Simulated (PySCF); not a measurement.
## `C=N/C(C=O)=C/C#CC`: 4 charge schemes on one density

C7H7NO.
SMILES with atom numbers: `[CH2:1]=[N:2]/[C:3]([CH:4]=[O:5])=[CH:6]/[C:7]#[C:8][CH3:9]` (hydrogens: H10, H11 on C1; H12 on C4; H13 on C6; H14, H15, H16 on C9)

Geometry (GFN2-xTB, Å), atoms numbered from 1 in this order:
```xyz
16
C7H7NO angstrom
C      3.525    0.645   -0.055
N      2.535    0.307   -0.751
C      1.280    0.048   -0.258
C      1.167   -0.813    0.927
O      2.099   -1.196    1.592
C      0.170    0.489   -0.909
C     -1.142    0.202   -0.528
C     -2.296   -0.010   -0.243
C     -3.667   -0.283    0.111
H      4.488    0.694   -0.544
H      3.487    0.922    0.999
H      0.124   -1.087    1.169
H      0.290    1.146   -1.761
H     -4.186    0.650    0.331
H     -3.710   -0.929    0.987
H     -4.172   -0.776   -0.720
```

Density: PBE0/pcSseg-1 (PySCF); schemes: Mulliken, IAO, Hirshfeld and ESP-fitted. Geometry: GFN2-xTB, one conformer, isolated molecule.

Task: What partial charge does each atom carry?

Result: In e:

```
atom                      environment  Mulliken     IAO  Hirshfeld  ESP-fitted
  C1                     imine carbon    +0.052  -0.086     +0.025      +0.199
  N2                   imine nitrogen    -0.405  -0.239     -0.139      -0.532
  C3  vinylic carbon bearing nitrogen    -0.061  +0.051     +0.033      +0.306
  C4                  aldehyde carbon    +0.341  +0.230     +0.113      +0.447
  O5                  aldehyde oxygen    -0.360  -0.389     -0.219      -0.446
  C6                 alkene CH carbon    -0.145  -0.151     -0.030      -0.274
  C7                    alkyne carbon    +0.078  -0.083     -0.067      -0.301
  C8                    alkyne carbon    -0.230  -0.019     -0.026      +0.234
  C9               propargylic carbon    -0.189  -0.436     -0.093      -0.586
 H10         hydrogen on a C=N carbon    +0.123  +0.159     +0.059      +0.079
 H11         hydrogen on a C=N carbon    +0.114  +0.131     +0.047      +0.054
 H12                  formyl hydrogen    +0.098  +0.118     +0.040      -0.010
 H13                 vinylic hydrogen    +0.125  +0.185     +0.064      +0.245
 H14                  methyl hydrogen    +0.153  +0.177     +0.064      +0.191
 H15                  methyl hydrogen    +0.152  +0.175     +0.064      +0.199
 H16                  methyl hydrogen    +0.154  +0.177     +0.065      +0.198
```

Mean size of the charges over all atoms: ESP-fitted 0.269 e, IAO 0.175 e, Mulliken 0.174 e, Hirshfeld 0.072 e. Each set sums to the total charge, 0, to within 0.001 e. The Hirshfeld scheme weights the molecular density at each point by an atom's share of the summed free-atom densities.

Lowest charge. The schemes don't all agree: Mulliken N2 (-0.405); IAO C9 (-0.436); Hirshfeld O5 (-0.219); ESP-fitted C9 (-0.586).

Highest charge. All schemes agree: Mulliken C4 (+0.341); IAO C4 (+0.230); Hirshfeld C4 (+0.113); ESP-fitted C4 (+0.447).

Task: How closely do the schemes follow one another over all atoms?

Result: Correlation coefficient and root-mean-square difference: IAO with Hirshfeld 0.92, 0.131 e; Mulliken with Hirshfeld 0.89, 0.131 e; Hirshfeld with ESP-fitted 0.86, 0.242 e; IAO with ESP-fitted 0.86, 0.170 e; Mulliken with IAO 0.84, 0.115 e; Mulliken with ESP-fitted 0.72, 0.218 e.

Task: How many electrons does the Mulliken scheme count on C4?

Result: Z − q = 6 − (+0.341) ≈ 5.660.

Time and hardware: the PBE0/pcSseg-1 NMR shielding run behind this (16 atoms in its input) took 2.1 min on one thread of Intel Xeon at 2.5 GHz, with a peak memory of 0.9 GiB. The host was shared with other jobs.
